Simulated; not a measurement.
Se V, configuration [Ar] 3d10 4s2 (the NIST ground configuration).

All-electron calculation, Dirac Kohn-Sham, BLYP, spin-unpolarised, spherical densities, finite nucleus; Fermi nuclear charge, rms radius 4.14 fm. Program: a radial shooting solver on a logarithmic mesh with Libxc functionals.

Energy parts (hartree):
| part | energy |
|---|---|
| total | -2426.69610 |
| kinetic | 2485.09620 |
| electron-nucleus | -5802.09542 |
| Hartree | 977.24040 |
| exchange-correlation | -86.93729 |

Orbitals (lengths in bohr, moments of r in powers of bohr; <r^-3> diverges for s and p1/2; r(max) is where P^2 peaks):
\begin{tabular}{lrrrrr}
orbital & occ. & eigenvalue (hartree) & r(max) & <r^-3> & <r> \\ \hline
1s1/2 & 2 & -461.4486 & 0.02879 & - & 0.04408 \\
2s1/2 & 2 & -60.95412 & 0.1645 & - & 0.1957 \\
2p1/2 & 2 & -54.89362 & 0.1295 & - & 0.1685 \\
2p3/2 & 4 & -53.35710 & 0.1327 & 1178 & 0.1723 \\
3s1/2 & 2 & -9.71930 & 0.5021 & - & 0.5735 \\
3p1/2 & 2 & -7.64539 & 0.4942 & - & 0.5815 \\
3p3/2 & 4 & -7.42854 & 0.5028 & 167.8 & 0.5919 \\
3d3/2 & 4 & -3.84750 & 0.4499 & 20.64 & 0.6215 \\
3d5/2 & 6 & -3.81418 & 0.4526 & 20.00 & 0.6256 \\
4s1/2 & 2 & -2.27309 & 1.418 & - & 1.591 \\
4p1/2 & 0 & -1.78910 & 1.571 & - & 1.783 \\
4p3/2 & 0 & -1.76426 & 1.594 & 19.40 & 1.806 \\
5s1/2 & 0 & -0.97041 & 3.229 & - & 3.331 \\
\end{tabular}

The highest occupied level is 4s1/2 at -61.854 eV. The density falls to 0.001 e/bohr^3 at r = 2.94 bohr.

Timing: the calculation behind this took 0.07 s of wall time on one thread (processor not recorded).
